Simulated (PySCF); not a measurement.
FK (SMILES [F][K]), singlet, geometry from GFN2-xTB (such geometries of metal compounds can be far from the true shape).

Here is a job for PySCF.
```python
from pyscf import gto, scf, dft

mol = gto.M(
    atom='''
K    -0.00000000   -0.00000000   -0.64992819
F     0.00000000    0.00000000    1.37207062
''',
    basis='def2-svp',
    verbose=4,
)

mf = dft.RKS(mol)
mf.xc = 'b97-1'
mf.kernel()
mf.analyze()
```

Task: What nuclear repulsion energy does B97-1/def2-SVP run with PySCF give?

Result: 44.7524 Eh

Task: What dipole moment does B97-1/def2-SVP give?

Result: 7.17 D

Task: Predict the number of basis functions from B97-1/def2-SVP.

Result: 38
